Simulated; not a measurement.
The numbers below are computed, except where a source is named.
Correlation energies from several functionals, in hartree. Species: Al3+ [Ne]; He+ 1s1; Lr2+ [Rn] 5f14 7s1; Hf68+ [He] 2s2. Level of theory: non-relativistic Kohn-Sham, r2SCAN, spin-polarised, spherical densities, point nucleus; meta-GGA in the generalised Kohn-Sham scheme (a radial shooting solver on a logarithmic mesh with Libxc functionals). Every spin shell is full or empty, so the densities are truly spherical. Functionals are evaluated on that one density, not self-consistently.

functional,Al3+,He+,Lr2+,Hf68+
PW92,-0.84943,-0.029449,-11.007,-0.56610
PZ,-0.84655,-0.029571,-11.020,-0.56868
Chachiyo,-0.83434,-0.029221,-10.898,-0.56382
PBE,-0.38369,-0.0061511,-6.6332,-0.11310
P86,-0.43266,0.0023005,-7.4188,-0.44028
AM05,-0.76662,-0.025733,-10.431,-0.49684
OP (B88),-0.42465,0,-5.5724,-0.17465
revTPSS,-0.39616,0,-6.6730,-0.11838
B95,-0.45382,0,-8.3093,-0.24682

Timing: 4 timed runs behind this took 0.12 to 0.75 s of wall time each, on one thread (processor not recorded).
